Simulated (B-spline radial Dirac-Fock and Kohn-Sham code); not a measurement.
## U⁶³⁺: eigenvalues, ΔSCF and the reference

System: U⁶³⁺, configuration 1s2 2s2 2p6 3s2 3p6 3d10 4s1.

The density-functional columns are spherical, spin-unpolarised Dirac-Kohn-Sham results without Breit or QED terms: −ε is minus the orbital energy of the initial state and ΔSCF the difference of two total energies. The reference in the last column comes from relaxed Dirac-Fock hole states (ΔSCF) with Breit and QED corrections and a finite nucleus. All numbers are from a radial finite-basis atomic code, in eV; a selection of levels is shown. The Kohn-Sham columns are given as differences from the reference. For the 1s level of heavy atoms much of the gap between ΔSCF and the reference is the Breit and QED part, -734.5 eV here; for other levels the error of the functional can be larger.

| level | LDA −ε − DF | LDA ΔSCF − DF | Dirac-Fock |
| --- | --- | --- | --- |
| K | -80.3 | +735.6 | 119651.2 |
| L1 | -215.5 | -24.8 | 25718.6 |
| L2 | -141.7 | +96.5 | 24926.4 |
| L3 | -182.4 | +11.2 | 21121.8 |
| M2 | -103.0 | -18.4 | 8927.8 |
| M3 | -103.6 | -28.0 | 7999.5 |
| M4 | -78.6 | +8.9 | 7477.6 |
| M5 | -82.2 | +2.4 | 7288.6 |
| N1 | -22.3 | +16.2 | 4597.5 |

For the outermost level NIST gives 4598 ± 5 eV (semi-empirical); the differences from it are LDA −ε -22.83, LDA ΔSCF +15.75, Dirac-Fock -0.49 eV.

Values without a named source are computed, but for edge energies of neutral atoms, which are taken from tables.
